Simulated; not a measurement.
`CC(C)(C)[O][Ge][Cl]` → `CC(C)[O][Ge][Cl]` + `[CH2]` (triplet)  (formal loss of a carbene)

Calculated with an electronic-structure code (gas phase, PBE0-D4/def2-TZVP geometries, no zero-point term in ΔE). CCSD(T)/CBS adds triple-zeta CCSD(T) − MP2 to the extrapolated MP2 energy (def2 sets, frozen cores). This one scheme is used for every species. Functionals use def2-TZVPP. Triplets are unrestricted, without spin–orbit coupling. For Ge outer-core shells are correlated without core-valence functions, which leaves a few kJ/mol of doubt a bond. Scalar relativity is left out up to krypton. One conformer a species, not always the lowest.

```csv
species,r2SCAN-D4 energy (Eh)
`CC(C)(C)[O][Ge][Cl]`,-2770.28627
`CC(C)[O][Ge][Cl]`,-2730.97703
`[CH2]` (triplet),-39.14635
```

Q: Work out ΔE.

A: ΔE = (-2730.97703) + (-39.14635) − (-2770.28627) = 0.16289 Eh = +427.7 kJ/mol. CCSD(T)/CBS gives +453.2 kJ/mol.

Largest T1 diagnostic among the species: 0.014.

The D4 term adds +15.1 kJ/mol with B3LYP and +8.4 kJ/mol with PBE0; it sums over pairs of atoms, weighted by their polarisabilities, and B3LYP, whose exchange is more repulsive, gets the larger term. In def2-TZVPP, CCSD(T) changes the Hartree–Fock value by +146.3 kJ/mol (the triples alone add +12.9 kJ/mol) and MP2 changes it by +161.4 kJ/mol.

B3LYP here is the variant with VWN-RPA as its local correlation; programs differ in this.

Wall times of runs on species here (3 to 16 atoms): PBE0-D4/def2-TZVPP single point (3 runs), 0.5 to 6.5 s each on 2 to 4 threads, plus one NVIDIA H100 GPU for 2 of the runs; PBE0-D4/def2-TZVP vibrational analysis (2 runs), 1.9 s to 2.3 min each on 2 to 4 threads, plus one NVIDIA H100 GPU for one of the runs. The processor was AMD EPYC 7R13. The hosts and some GPUs were shared, and the program was a development build.
